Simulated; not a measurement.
`[NH2][Sn]([F])([F])[Cl]` + CH₃OH → `C[O][Sn]([NH2])([F])[F]` + HCl at 700 K and 1 bar (ligand exchange at the Sn–Cl bond).

Computed with an electronic-structure code on PBE0-D4/def2-TZVP structures; ΔE is electronic, products minus reactants. CCSD(T)/CBS is the MP2 limit (def2-TZVPP, def2-QZVPP) plus CCSD(T) − MP2 in def2-TZVPP, frozen cores. This one scheme is used for every species. def2 core potentials past Kr. For Sn outer-core shells are correlated without core-valence functions, which leaves a few kJ/mol of doubt a bond. Each species was taken in one conformer, which may not be the lowest.

```
                  species  CCSD(T)/CBS energy (Eh)  H − E (kJ/mol)  S (J/(mol·K))
`[NH2][Sn]([F])([F])[Cl]`               -929.42065           151.6          481.3
                    CH₃OH               -115.61712           170.8          288.5
`C[O][Sn]([NH2])([F])[F]`               -584.63463           279.4          553.8
                      HCl               -460.38127            38.4          211.8
```

H − E and S are ideal-gas, rigid-rotor, harmonic terms from PBE0-D4/def2-TZVP, for one conformer and one mirror image of each species. 1 Eh = 2625.50 kJ/mol, R = 8.31446 J/(mol·K).

Problem. By hand: ΔE, ΔH, ΔS and ΔG.

Solution. ΔE = (-584.63463) + (-460.38127) − (-929.42065) − (-115.61712) = 0.02187 Eh = 57.4 kJ/mol. Δ(H − E) = 279.4 + 38.4 − 151.6 − 170.8 = -4.6, so ΔH = 52.8 kJ/mol. ΔS = 553.8 + 211.8 − 481.3 − 288.5 = -4.2 J/(mol·K). ΔG = 52.8 − 700 × (-4.2)/1000 = 55.7 kJ/mol.

Problem. By hand: the equilibrium constant, and the temperature at which ΔG would vanish if ΔH and ΔS stayed fixed.

Solution. log₁₀ K = −ΔG/(RT ln 10) = -4.2. ΔH and −TΔS have one sign here, so there is no such temperature. One of them is within its doubt of zero, so this could turn.

The number of gas molecules stays the same, so ΔS is small and ΔH decides. A doubt of 5 kJ/mol in ΔE shifts log₁₀ K by 0.4 here. Other conformers and mirror images would add mixing entropy, several J/(mol·K) or more a flexible species. Modes under 60 cm⁻¹, often nearly free rotors, make the harmonic entropy too high. These are equilibria of isolated gas molecules and say nothing of rates. Largest T1 diagnostic: 0.014 (customary marks: 0.02 for closed shells, 0.045 for open ones).

Wall-clock times of runs on species here (2 to 11 atoms): PBE0-D4/def2-TZVPP single point (4 runs), 0.2 to 5.5 s each on 2 to 4 threads; CCSD(T)/def2-TZVPP single point (4 runs), 0.25 s to 2.1 min each on 2 to 4 threads, plus one NVIDIA H100 GPU for one of the runs; PBE0-D4/def2-TZVP relaxation (4 runs), 0.65 to 48 s each on 2 to 4 threads, plus one NVIDIA H100 GPU for one of the runs; PBE0-D4/def2-TZVP vibrational analysis (4 runs), 1.5 to 98 s each on 2 to 4 threads, plus one NVIDIA H100 GPU for one of the runs. The processor was Arm Neoverse V2 (where recorded). Some hosts and some GPUs were shared, so the times are rough. The program was a development build.
